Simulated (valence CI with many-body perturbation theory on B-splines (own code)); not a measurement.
## Run record, Fr47+

Computed by valence CI with perturbative core correlation (CI+MBPT): four valence electrons over a frozen Dirac-Fock core [Kr], a basis of 7 s, 7 p, 8 d, 6 f, 4 g, 1 h functions for each j, with the one-electron correlation potential Σ1 (screened to all orders), the two-electron term Σ2, the three-electron term Σ3, Breit, model QED; selected single and double excitations, second order for the rest, scaled by the run's own slope (own B-spline code, finite nucleus).

Command, and the settings that its task file holds:

```sh
python run_cv.py task.json out
```

```
atom Fr  Z=87  mass_number=223  rms_radius_fm=5.6951
core [Kr]
valence 4d4
avg = 1
basis = M
beyond = 1
breit = 1
cap = 32000
capref = 2200
cscale = 1
de = 0.0
dress = 0
eps = 2e-08
extrap = 1
h = 0.27
hh = 1
l2 = 3
lcore = 6
maxit = 60
n2 = 5
natural = 1
nlev = 190
nno = [4, 4, 5, 4, 3, 1]
nroot = 40
nsp = [3, 3, 3, 2, 1, 0]
pt2 = 1
qed = 1
rpa = 1
s1 = 1
s2 = 1
s3 = 1
screen = 1
tol = 2e-05
whole = 1
```

It took 83 s on 1 thread of Intel(R) Xeon(R) Processor @ 2.30GHz, with other jobs on the host.

Log. The first blocks belong to the next ion, which gives the ionisation energy. Fields: 2J, parity (1 odd), roots, reference size, generating configurations, candidates as configurations/state functions, variational space P, stored matrix elements, Davidson steps; e2 is the range of second-order energies in hartree. The first line gives the box (bohr), its intervals, the orbitals and the steps of their self-consistent field. Window is the range of levels sought, series limit the energy at which the first omitted orbital would enter, core excitation an estimate of the first excitation out of the core, left out the lowest levels not solved, and shifts from estimates the range by which levels moved from their first estimate, all in cm⁻¹.

```
rmax 3.1 intervals 57 orbitals 59 references ['4d4', '4d3 4f', '4d2 4f2', '4d3 5s', '4d 4f3'] scf 4 t 0.9
2J=3 par=0 roots 2 ref 38 generators 4 cand 2485/6292 P 900/2238 nnz 0 it 5
2J=3 par=0 roots 2 ref 38 generators 8 cand 3071/7710 P 1200/3087 nnz 2.4e+06 it 4
   second order: generators 10 cand 3507/8731 e2 -0.00001 -0.00001
reference levels 1561, estimated 240, window 2690005 1/cm; series limit 13076032, core excitation 1681253
2J=0 par=0 roots 5 ref 38 generators 9 cand 6699/16661 P 2073/4142 nnz 2.9e+06 it 4
2J=0 par=0 roots 5 ref 38 generators 11 cand 5908/15057 P 2692/5921 nnz 4.3e+06 it 5
   second order: generators 13 cand 6019/15434 e2 -0.00002 -0.00001
2J=2 par=0 roots 4 ref 76 generators 7 cand 7721/50714 P 1217/6391 nnz 9.4e+06 it 5
2J=2 par=0 roots 4 ref 76 generators 10 cand 6967/46897 P 2185/11509 nnz 2.4e+07 it 5
   second order: generators 11 cand 7501/52449 e2 -0.00004 -0.00002
2J=8 par=0 roots 7 ref 120 generators 8 cand 7917/91357 P 790/6400 nnz 9.7e+06 it 4
2J=8 par=0 roots 7 ref 120 generators 12 cand 7440/87568 P 2311/18532 nnz 6.4e+07 it 5
   second order: generators 15 cand 7491/99393 e2 -0.00006 -0.00002
2J=4 par=0 roots 8 ref 121 generators 10 cand 7950/76878 P 866/6397 nnz 9.2e+06 it 5
2J=4 par=0 roots 8 ref 121 generators 12 cand 7423/73098 P 2443/17959 nnz 5.5e+07 it 8
   second order: generators 15 cand 7404/78353 e2 -0.00006 -0.00002
2J=6 par=0 roots 6 ref 120 generators 7 cand 7932/89947 P 741/6393 nnz 1e+07 it 5
2J=6 par=0 roots 6 ref 120 generators 10 cand 7493/86173 P 2200/18335 nnz 6.4e+07 it 5
   second order: generators 12 cand 7606/95658 e2 -0.00005 -0.00003
2J=10 par=0 roots 2 ref 86 generators 3 cand 6127/69599 P 828/6393 nnz 1.1e+07 it 4
2J=10 par=0 roots 2 ref 86 generators 7 cand 7224/77876 P 1761/13268 nnz 3.9e+07 it 5
   second order: generators 8 cand 6291/71001 e2 -0.00004 -0.00004
2J=12 par=0 roots 2 ref 66 generators 2 cand 1759/9394 P 1093/6396 nnz 1.1e+07 it 4
2J=12 par=0 roots 2 ref 66 generators 7 cand 6640/62398 P 1808/10652 nnz 2.5e+07 it 5
   second order: generators 8 cand 5925/58142 e2 -0.00004 -0.00003
2J=8 par=1 roots 8 ref 144 generators 7 cand 5558/63466 P 602/6391 nnz 6.7e+06 it 7
2J=8 par=1 roots 8 ref 144 generators 12 cand 6786/79618 P 3030/31989 nnz 1.3e+08 it 10
   second order: generators 17 cand 9648/134523 e2 -0.00018 -0.00004
2J=4 par=1 roots 8 ref 140 generators 8 cand 5575/54308 P 686/6400 nnz 6.5e+06 it 9
...
2J=14 par=1 roots 2 ref 50 generators 7 cand 5033/39086 P 2818/18571 nnz 4.6e+07 it 5
   second order: generators 10 cand 6380/54786 e2 -0.00007 -0.00004
2J=0 par=1 roots 2 ref 35 generators 5 cand 4680/11162 P 2463/6399 nnz 5.2e+06 it 5
2J=0 par=1 roots 2 ref 35 generators 7 cand 4668/11130 P 3683/9543 nnz 1e+07 it 5
   second order: generators 12 cand 9391/25334 e2 -0.00003 -0.00002
2J=16 par=1 roots 2 ref 26 generators 3 cand 3390/19585 P 1292/6397 nnz 6.3e+06 it 4
2J=16 par=1 roots 2 ref 26 generators 5 cand 3849/23812 P 2677/14970 nnz 3.1e+07 it 4
   second order: generators 10 cand 7461/59402 e2 -0.00004 -0.00003
left out: unestimated 4642303, estimated 2838014, shifts from estimates -59 to 37
operators 2.8
```

The Davidson iterations converged.

No measured spectrum was set against this ion. As an estimate, large intervals hold to a few tenths of a per cent, small ones and those within an open d or f shell to about a per cent. Excitations out of the core, of the other parity, are not computed and may begin above about 167 eV (a cautious bound); beyond it only levels of the ground parity were kept, without lifetimes.

```yaml
Valence_energy: -392.5913 hartree
Ionisation_energy: "2565.5 eV (NIST: 2564 ± 4 eV (theoretical))"
Reference_configurations_for_the_orbitals: 4d4, 4d3 4f, 4d2 4f2, 4d3 5s, 4d 4f3
Radial_orbitals: 59
Box_radius: 3.111 bohr
Largest_variational_space: 32000
Lowest_levels: (4d3/2^4) J=0 0.000, (4d3/2^3 4d5/2) J=1 38.787, (4d3/2^3 4d5/2) J=4 45.072, (4d3/2^3 4d5/2) J=2 46.393, (4d3/2^3 4d5/2) J=3 47.911, (4d3/2^2 4d5/2^2) J=0 [a] 81.946, (4d3/2^2 4d5/2^2) J=2 [a] 81.957, (4d3/2^2 4d5/2^2) J=4 [a] 83.716, (4d3/2^2 4d5/2^2) J=3 [a] 84.328, (4d3/2^2 4d5/2^2) J=5 86.554, (4d3/2^2 4d5/2^2) J=6 88.358, (4d3/2^2 4d5/2^2) J=1 88.689, (4d3/2^2 4d5/2^2) J=3 [b] 90.171, (4d3/2^2 4d5/2^2) J=4 [b] 90.825 eV
```

Levels are named by their leading jj configuration (3d3/2^4 stands for four electrons in 3d with j = 3/2), which in mixed levels can hold well under half, so a name can repeat and another be missing. Letters in brackets count levels of one name in rising energy.
